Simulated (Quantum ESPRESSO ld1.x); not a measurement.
All-electron atom: Po II in [Hg] 6p3. All-electron calculation, scalar-relativistic Kohn-Sham, relativistic LDA (MacDonald-Vosko exchange, VWN5 correlation), spin-unpolarised, spherical densities, point nucleus. Program: ld1.x of Quantum ESPRESSO 7.5.

Normalised radial functions P(r) = r R(r), r in bohr:

```
   r/bohr * 4d, o 4f, + 5p (the largest magnitude, 1.73, reaches the edge; | marks zero, & curves that meet)
0.0008294                             &
0.0009733                             &
 0.001142                             &
  0.00134                             &
 0.001586                             &
 0.001861                             &
 0.002184                             &
 0.002562                             &
 0.003031                             &
 0.003557                             &
 0.004174                             &+
 0.004938                             &+
 0.005795                             &+
   0.0068                             &+
  0.00798                             &+
  0.00944                             & +
  0.01108                             & +
    0.013                             &  +
  0.01526                             o* +
  0.01805                             o*  +
  0.02118                             o * +
  0.02485                             o *  +
  0.02916                             o  * +
   0.0345                             o   *+
  0.04049                             o    +*
  0.04751                             |o  +   *
   0.0562                             |o+       *
  0.06595                             + o          *
   0.0774                           + |  o           *
  0.09083                        +    |   o           *
   0.1074                      +      |     o         *
   0.1261                      +      |        o    *
    0.148                       +     |         * o
   0.1736                          +  |  *           o
   0.2054                        *    | +                o
    0.241               *             |      +              o
   0.2829        *                    |         +             o
   0.3346   *                         |         +              o
   0.3927  *                          |      +                o
   0.4608     *                       |+                    o
   0.5407          *           +      |                 o
   0.6397               +*            |             o
   0.7506           +         *       |         o
   0.8809          +              *   |      o
    1.034            +              * |   o
    1.223                +           *| o
    1.435                     +       *o
    1.684                        +    &
    1.976                           + &
    2.338                            +&
    2.743                             &
    3.219                             &
    3.808                             &
    4.469                             &
    5.245                             &
    6.154                             &
     7.28                             &
    8.544                             &
    10.03                             &
    11.77                             &
    13.92                             &
    16.33                             &
```

4d: eigenvalue -466.93 eV, 1 radial node at r = 0.185 bohr, <r> = 0.415 bohr, 90 % of the charge inside 0.617 bohr. 4f: eigenvalue -182.61 eV, 0 radial nodes, <r> = 0.429 bohr, 90 % of the charge inside 0.677 bohr. 5p: eigenvalue -114.62 eV, 3 radial nodes at r = 0.0674, 0.194, 0.468 bohr, <r> = 0.922 bohr, 90 % of the charge inside 1.32 bohr.

The calculation behind this needed 0.88 s of wall time on one thread of Intel Xeon at 2.6 GHz. The host was shared with other jobs, which can slow a run.
